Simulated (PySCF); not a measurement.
Isomers of C8H14OS.

All values: PBE0/pcSseg-1 (PySCF) at GFN2-xTB geometries, gas phase, one conformer each.

(1) Rank by the highest IAO charge on any atom, lowest value first.
A. `[CH3:1][CH:2]([CH3:3])[C@@H:4]1[CH2:5][CH2:6][CH:7]=[CH:8][S@@:9]1=[O:10]` with C1–C2–C4–C5 53°, C2–C4–C5–C6 160°, C4–C5–C6–C7 49°, C5–C6–C7–C8 -11°, C7–C8–S9–O10 84°
B. `[CH2:1]=[CH:2][C@@H:3]([CH3:4])[O:5][C:6](=[S:7])[CH2:8][CH2:9][CH3:10]` with C1–C2–C3–C4 110°, C2–C3–O5–C6 151°, C3–O5–C6–S7 1°, O5–C6–C8–C9 104°, C6–C8–C9–C10 -66°
C. `[CH3:1][S@@:2](=[O:3])[C@H:4]1[C@@H:5]2[CH2:6][CH2:7][CH2:8][CH2:9][C@H:10]12` with C1–S2–C4–C5 78°, S2–C4–C5–C6 -142°, C4–C5–C6–C7 -54°, C5–C6–C7–C8 -50°, C6–C7–C8–C9 68°

(2) Rank by the lowest Hirshfeld charge on any atom, lowest value first.
A. `[CH3:1][CH:2]([CH3:3])[C@@H:4]1[CH2:5][CH2:6][CH:7]=[CH:8][S@@:9]1=[O:10]` with C1–C2–C4–C5 53°, C2–C4–C5–C6 160°, C4–C5–C6–C7 49°, C5–C6–C7–C8 -11°, C7–C8–S9–O10 84°
B. `[CH3:1][S@@:2](=[O:3])[C@H:4]1[CH2:5][CH2:6][C:7]2([CH2:8][CH2:9]2)[CH2:10]1` with C1–S2–C4–C5 89°, S2–C4–C5–C6 75°, C4–C5–C6–C7 31°, C5–C6–C7–C8 133°, C6–C7–C8–C9 109°
C. `[CH3:1][S@@:2](=[O:3])[C@H:4]1[C@@H:5]2[CH2:6][CH2:7][CH2:8][CH2:9][C@H:10]12` with C1–S2–C4–C5 78°, S2–C4–C5–C6 -142°, C4–C5–C6–C7 -54°, C5–C6–C7–C8 -50°, C6–C7–C8–C9 68°
D. `[CH2:1]=[CH:2][C@@H:3]([CH3:4])[O:5][C:6](=[S:7])[CH2:8][CH2:9][CH3:10]` with C1–C2–C3–C4 110°, C2–C3–O5–C6 151°, C3–O5–C6–S7 1°, O5–C6–C8–C9 104°, C6–C8–C9–C10 -66°

## Answers

(1) B (+0.166 e), A (+1.064 e), C (+1.107 e).

(2) C (-0.379 e), B (-0.363 e), A (-0.347 e), D (-0.167 e).

All values together:

```
                             SMILES  μ (D)  HOMO (eV)  LUMO (eV)  lowest IAO charge (e)  highest IAO charge (e)  lowest Hirshfeld charge (e)  highest Hirshfeld charge (e)
          CC(C)[C@@H]1CCC=C[S@@]1=O   3.91      -6.50      -0.57             -0.902 (O)              +1.064 (S)                   -0.347 (O)                    +0.337 (S)
              C=C[C@@H](C)OC(=S)CCC   2.32      -6.43      -1.20             -0.429 (C)              +0.166 (H)                   -0.167 (S)                    +0.122 (C)
        C[S@@](=O)[C@H]1CCC2(CC2)C1   3.68      -6.47       0.89             -0.909 (O)              +1.066 (S)                   -0.363 (O)                    +0.346 (S)
C[S@@](=O)[C@H]1[C@@H]2CCCC[C@@H]21   4.23      -6.48       0.70             -0.911 (O)              +1.107 (S)                   -0.379 (O)                    +0.338 (S)
```

Conformers: `[CH3:1][CH:2]([CH3:3])[C@@H:4]1[CH2:5][CH2:6][CH:7]=[CH:8][S@@:9]1=[O:10]` with C1–C2–C4–C5 53°, C2–C4–C5–C6 160°, C4–C5–C6–C7 49°, C5–C6–C7–C8 -11°, C7–C8–S9–O10 84°; `[CH2:1]=[CH:2][C@@H:3]([CH3:4])[O:5][C:6](=[S:7])[CH2:8][CH2:9][CH3:10]` with C1–C2–C3–C4 110°, C2–C3–O5–C6 151°, C3–O5–C6–S7 1°, O5–C6–C8–C9 104°, C6–C8–C9–C10 -66°; `[CH3:1][S@@:2](=[O:3])[C@H:4]1[CH2:5][CH2:6][C:7]2([CH2:8][CH2:9]2)[CH2:10]1` with C1–S2–C4–C5 89°, S2–C4–C5–C6 75°, C4–C5–C6–C7 31°, C5–C6–C7–C8 133°, C6–C7–C8–C9 109°; `[CH3:1][S@@:2](=[O:3])[C@H:4]1[C@@H:5]2[CH2:6][CH2:7][CH2:8][CH2:9][C@H:10]12` with C1–S2–C4–C5 78°, S2–C4–C5–C6 -142°, C4–C5–C6–C7 -54°, C5–C6–C7–C8 -50°, C6–C7–C8–C9 68°.

Cost: 4 timed runs behind this (PBE0/pcSseg-1 NMR shielding; inputs of 24 atoms) took 64 s to 2.4 min of wall time each, on one thread of Intel Xeon at 2.7 GHz (where recorded). Some hosts were shared, so the times are rough.
